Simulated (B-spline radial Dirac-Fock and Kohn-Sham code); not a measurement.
# Total and shell-resolved photoionisation of B⁴⁺

System: the B⁴⁺ ion in the configuration 1s1.

The computed values come from a B-spline atomic structure program: relativistic photoionisation of the one electron in the potential of the finite nucleus, all multipoles.

Computed thresholds (eV): K 340.2.

```
photon energy (eV)  total (b)  K (%)
              1010      11880  100.0
              1320       5390  100.0
              1870       1886  100.0
              1910       1768  100.0
              2110       1304  100.0
              3460      281.7  100.0
              3670      234.1  100.0
              5910      51.61  100.0
              6080      47.12  100.0
              6340      41.20  100.0
              6740      33.84  100.0
              8300      17.28  100.0
             10500      8.046  100.0
             10700      7.565  100.0
             23500     0.5656  100.0
             51700    0.04056  100.0
             54500    0.03398  100.0
            119000   0.002494  100.0
            141000   0.001422  100.0
            144000   0.001327  100.0
```

Question: With what power of the photon energy does the total fall between 141000 and 144000 eV?

Answer: As E^-3.30. The non-relativistic Born limit for an s electron far above threshold is E^-3.5; near threshold and at relativistic energies the fall is slower.

Run: 0.64 s of CPU time on 1 thread of Neoverse-V2 (shared host), peak memory 0.25 GiB.
